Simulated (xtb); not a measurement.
xtb input (GFN2-xTB):

```bash
xtb mol.xyz --gfn 2 --sp --chrg 0 --uhf 1
```
mol.xyz:
```
1

Lu     0.00000000     0.00000000     0.00000000
```

Output:

```
-----------------------------------------------------------
     |                   =====================                   |
     |                           x T B                           |
     |                   =====================                   |
     |                         S. Grimme                         |
     |          Mulliken Center for Theoretical Chemistry        |
     |                    University of Bonn                     |
      -----------------------------------------------------------

   xtb is free software: you can redistribute it and/or modify it under
   the terms of the GNU Lesser General Public License as published by
   the Free Software Foundation, either version 3 of the License, or
   (at your option) any later version.

   xtb is distributed in the hope that it will be useful,
   but WITHOUT ANY WARRANTY; without even the implied warranty of
   MERCHANTABILITY or FITNESS FOR A PARTICULAR PURPOSE.  See the
   GNU Lesser General Public License for more details.

   Cite this work as:
   * C. Bannwarth, E. Caldeweyher, S. Ehlert, A. Hansen, P. Pracht,
     J. Seibert, S. Spicher, S. Grimme, WIREs Comput. Mol. Sci., 2020, 11,
     e01493. DOI: 10.1002/wcms.1493

   for GFN2-xTB:
   * C. Bannwarth, S. Ehlert and S. Grimme., J. Chem. Theory Comput., 2019,
     15, 1652-1671. DOI: 10.1021/acs.jctc.8b01176
   for GFN1-xTB:
   * S. Grimme, C. Bannwarth, P. Shushkov, J. Chem. Theory Comput., 2017,
     13, 1989-2009. DOI: 10.1021/acs.jctc.7b00118
   for GFN0-xTB:
   * P. Pracht, E. Caldeweyher, S. Ehlert, S. Grimme, ChemRxiv, 2019, preprint.
     DOI: 10.26434/chemrxiv.8326202.v1
   for GFN-FF:
   * S. Spicher and S. Grimme, Angew. Chem. Int. Ed., 2020, 59, 15665-15673.
     DOI: 10.1002/anie.202004239

   for ALPB and GBSA implicit solvation:
   * S. Ehlert, M. Stahn, S. Spicher, S. Grimme, J. Chem. Theory Comput.,
     2021, 17, 4250-4261. DOI: 10.1021/acs.jctc.1c00471

   for ddCOSMO and CPCM-X implicit solvation:
   * M. Stahn, S. Ehlert, S. Grimme, J. Phys. Chem. A,
     2023, XX, XXXX-XXXX. DOI: 10.1021/acs.jpca.3c04382

   for DFT-D4:
   * E. Caldeweyher, C. Bannwarth and S. Grimme, J. Chem. Phys., 2017,
     147, 034112. DOI: 10.1063/1.4993215
   * E. Caldeweyher, S. Ehlert, A. Hansen, H. Neugebauer, S. Spicher,
     C. Bannwarth and S. Grimme, J. Chem. Phys., 2019, 150, 154122.
     DOI: 10.1063/1.5090222
   * E. Caldeweyher, J.-M. Mewes, S. Ehlert and S. Grimme, Phys. Chem. Chem. Phys.
     2020, 22, 8499-8512. DOI: 10.1039/D0CP00502A

   for sTDA-xTB:
   * S. Grimme and C. Bannwarth, J. Chem. Phys., 2016, 145, 054103.
     DOI: 10.1063/1.4959605

   in the mass-spec context:
   * V. Asgeirsson, C. Bauer and S. Grimme, Chem. Sci., 2017, 8, 4879.
[...]
  33     -0.8196940  0.000000E+00  0.592E-03    0.00       0.0  T
  34     -0.8196940  0.000000E+00  0.473E-03    0.00       0.0  T
  35     -0.8196940  0.000000E+00  0.379E-03    0.00       0.0  T
  36     -0.8196940  0.000000E+00  0.303E-03    0.00       0.0  T
  37     -0.8196940  0.000000E+00  0.242E-03    0.00       0.0  T
  38     -0.8196940  0.000000E+00  0.194E-03    0.00       0.0  T
  39     -0.8196940  0.000000E+00  0.155E-03    0.00       0.0  T
  40     -0.8196940  0.000000E+00  0.124E-03    0.00       0.0  T
  41     -0.8196940  0.000000E+00  0.993E-04    0.00       0.0  T
  42     -0.8196940  0.000000E+00  0.794E-04    0.00       0.0  T

   *** convergence criteria satisfied after 42 iterations ***

         #    Occupation            Energy/Eh            Energy/eV
      -------------------------------------------------------------
         1        2.0000           -0.2880028              -7.8370
         2        0.2000           -0.2229763              -6.0675 (HOMO)
         3        0.2000           -0.2229763              -6.0675 (LUMO)
         4        0.2000           -0.2229763              -6.0675
         5        0.2000           -0.2229763              -6.0675
         6        0.2000           -0.2229763              -6.0675
         7                         -0.0369292              -1.0049
       ...                                ...                  ...
         9                         -0.0369292              -1.0049
      -------------------------------------------------------------
                  HL-Gap            0.0000000 Eh            0.0000 eV
             Fermi-level           -0.2401991 Eh           -6.5362 eV

 SCC (total)                   0 d,  0 h,  0 min,  0.001 sec
 SCC setup                      ...        0 min,  0.000 sec (  6.373%)
 Dispersion                     ...        0 min,  0.000 sec (  1.076%)
 classical contributions        ...        0 min,  0.000 sec (  0.333%)
 integral evaluation            ...        0 min,  0.000 sec ( 13.383%)
 iterations                     ...        0 min,  0.001 sec ( 71.827%)
 molecular gradient             ...        0 min,  0.000 sec (  3.676%)
 printout                       ...        0 min,  0.000 sec (  2.922%)

         :::::::::::::::::::::::::::::::::::::::::::::::::::::
         ::                     SUMMARY                     ::
         :::::::::::::::::::::::::::::::::::::::::::::::::::::
         :: total energy              -0.819694009197 Eh    ::
         :: gradient norm              0.000000000000 Eh/a0 ::
         :: HOMO-LUMO gap              0.000000000000 eV    ::
         ::.................................................::
         :: SCC energy                -0.819694009197 Eh    ::
         :: -> isotropic ES            0.001667083333 Eh    ::
         :: -> anisotropic ES          0.000000000000 Eh    ::
         :: -> anisotropic XC          0.000000000000 Eh    ::
         :: -> dispersion              0.000000000000 Eh    ::
Note: The following floating-point exceptions are signalling: IEEE_DENORMAL
normal termination of xtb
         :: repulsion energy           0.000000000000 Eh    ::
         :: add. restraining           0.000000000000 Eh    ::
         :: total charge              -0.000000000164 e     ::
         :::::::::::::::::::::::::::::::::::::::::::::::::::::

           -------------------------------------------------
          |                Property Printout                |
           -------------------------------------------------

    * Orbital Energies and Occupations

         #    Occupation            Energy/Eh            Energy/eV
      -------------------------------------------------------------
         1        2.0000           -0.2880028              -7.8370
         2        0.2000           -0.2229763              -6.0675 (HOMO)
         3        0.2000           -0.2229763              -6.0675 (LUMO)
         4        0.2000           -0.2229763              -6.0675
         5        0.2000           -0.2229763              -6.0675
         6        0.2000           -0.2229763              -6.0675
         7                         -0.0369292              -1.0049
         8                         -0.0369292              -1.0049
         9                         -0.0369292              -1.0049
      -------------------------------------------------------------
                  HL-Gap            0.0000000 Eh            0.0000 eV
             Fermi-level           -0.2401991 Eh           -6.5362 eV

     #   Z          covCN         q      C6AA      α(0)
     1  71 Lu       0.000    -0.000  1678.378   136.853

 Mol. C6AA /au·bohr⁶  :       1678.377865
 Mol. C8AA /au·bohr⁸  :     309113.105106
 Mol. α(0) /au        :        136.853067

Wiberg/Mayer (AO) data.
largest (>0.10) Wiberg bond orders for each atom

 ---------------------------------------------------------------------------
     #   Z sym  total        # sym  WBO       # sym  WBO       # sym  WBO
 ---------------------------------------------------------------------------
     1  71 Lu   0.000
 ---------------------------------------------------------------------------

molecular dipole:
                 x           y           z       tot (Debye)
 q only:        0.000       0.000       0.000
   full:        0.000       0.000       0.000       0.000
molecular quadrupole (traceless):
                xx          xy          yy          xz          yz          zz
 q only:        0.000       0.000       0.000       0.000       0.000       0.000
  q+dip:        0.000       0.000       0.000       0.000       0.000       0.000
   full:        0.000       0.000       0.000       0.000       0.000       0.000

           -------------------------------------------------
          | TOTAL ENERGY               -0.819694009197 Eh   |
          | GRADIENT NORM               0.000000000000 Eh/α |
          | HOMO-LUMO GAP               0.000000000000 eV   |
           -------------------------------------------------

------------------------------------------------------------------------
------------------------------------------------------------------------
 total:
 SCF:
```
